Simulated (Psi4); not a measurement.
# MP2, SCS-MP2 and SOS-MP2 from spin components

System: CH₇Si₂, charge +1, singlet, geometry from GFN2-xTB (a state made from the parent by changing its charge). Level: MP2/def2-SV(P) run with Psi4 1.11. Sums are taken with unrounded values, so a last digit can differ.

The Psi4 input:
```
memory 2 GB

molecule mol {
1 1
  Si    1.622800    0.326181   -0.176232
  C     0.090409   -0.652429   -0.483989
  Si   -1.586038   -0.010797    0.389954
  H     2.511824    0.059703    0.946613
  H     2.004163    1.466403   -0.998794
  H    -0.132606   -0.691937   -1.553847
  H     0.220634   -1.685346   -0.149059
  H    -2.602477   -0.974977   -0.008188
  H    -1.782920    1.334345   -0.141180
  H    -1.275745   -0.008982    1.816285
}

set basis def2-sv(p)
set reference rhf

energy('mp2')
print_variables()
```

It gave an SCF energy of -619.290572 Eh, a same-spin correlation energy of -0.059574 Eh and an opposite-spin one of -0.233358 Eh.

Question: Work out the MP2, SCS-MP2 (6/5 and 1/3) and SOS-MP2 (1.3 and 0) correlation and total energies.

Answer: MP2: -0.233358 + (-0.059574) = -0.292932 Eh, total -619.583504 Eh, as the program printed. SCS-MP2: 1.2 × (-0.233358) + (-0.059574)/3 = -0.299888 Eh, total -619.590460 Eh. SOS-MP2: 1.3 × (-0.233358) = -0.303365 Eh, total -619.593937 Eh. Opposite spins carry 80 % of the MP2 correlation; same-spin pairs are already kept apart by exchange.
